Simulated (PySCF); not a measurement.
GeF3Br, SMILES [F][Ge]([F])([F])[Br]. Heavy atoms are numbered as in [F:1][Ge:2]([F:3])([F:4])[Br:5].

The structure is a stationary point at B3LYP-D3(BJ)/def2-SVP.

These are PBE/def2-TZVP (PySCF) values and carry that method's errors.

Atomic charges (e), one atom of each kind:

```json
[
 {"atom": "F1", "IAO": "-0.46", "meta-Löwdin": "-0.44"},
 {"atom": "Ge2", "IAO": "1.53", "meta-Löwdin": "1.48"},
 {"atom": "Br5", "IAO": "-0.14", "meta-Löwdin": "-0.15"}
]
```
